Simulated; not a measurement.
## One elementary step

Start structure (C8H8O3Si, singlet), relaxed at PBE0-D4/def2-TZVP:

C1  (-1.518, 0.153, -1.282)
C2  (-0.652, 1.178, -1.185)
C3  (0.776, 0.867, -1.364)
C4  (1.095, -0.416, -1.610)
Si5  (-0.511, -1.354, -1.714)
C6  (-0.583, -0.560, 1.790)
C7  (0.705, -0.844, 1.628)
C8  (1.467, 0.421, 1.716)
O9  (2.637, 0.615, 1.653)
O10  (0.559, 1.442, 1.915)
C11  (-0.708, 0.900, 1.990)
O12  (-1.671, 1.563, 2.196)
H13  (-2.585, 0.286, -1.161)
H14  (-0.956, 2.198, -0.968)
H15  (1.513, 1.660, -1.278)
H16  (2.118, -0.739, -1.752)
H17  (-0.795, -1.870, -3.080)
H18  (-0.639, -2.489, -0.759)
H19  (-1.439, -1.217, 1.797)
H20  (1.188, -1.795, 1.466)
(Å)

The step: C₄H₂O₃ (O=C1C=CC(=O)O1) + C₄H₆Si (C1=C[SiH2]C=C1) → C₈H₈O₃Si (O=C1OC(=O)C2C3C=CC([SiH2]3)C12); bonds formed: C1–C6, C4–C7. Computed with an electronic-structure code (basis: def2-TZVPP and def2-QZVPP); correlated methods freeze the cores. Extrapolation: Hartree–Fock as exp(−7.88 √X), correlation as X^−2.97. Energies below are by CCSD(T) at an estimated basis limit (MP2 extrapolated from triple and quadruple zeta, plus CCSD(T) − MP2 in triple zeta).

Question: What are the electronic barrier and the energy of the step, from the start structure to the end structure? (Judge from chemistry; the value comes from the calculation.)

Answer: The calculation gives: Barrier 54.6 kJ/mol; step energy -113.3 kJ/mol (downhill); reverse barrier, their difference, 167.8 kJ/mol. Barrier and step energy count from the start structure, the reverse barrier from the end structure.

The saddle point: One imaginary mode of 376i cm⁻¹.
```
 pair  start (Å)  saddle (Å)  end (Å)
C1–C6       3.29        2.27     1.56
C4–C7       3.29        2.27     1.56
```

Zero-point energy (harmonic, PBE0-D4): ZPE is 366.7 kJ/mol at the start and 369.9 kJ/mol at the saddle, so the barrier goes from 54.6 to 57.7 kJ/mol.

T1 diagnostic: at most 0.016. The restricted Hartree–Fock reference is unstable towards an unrestricted one at one or more of these structures.

For scale, one of the runs: CCSD(T)/def2-TZVPP, 495 basis functions, launched by `dft run in.yaml --threads 4 --pin off --events-out ev --progress --plain --max-ram 66560MiB --backend cuda --devices 0, --max-vram 37GiB`. The run took 66 s on 4 CPU threads of an AMD EPYC 7R13 and a share of one NVIDIA H100 (shared host), with 2.8 GiB of host memory at its peak.
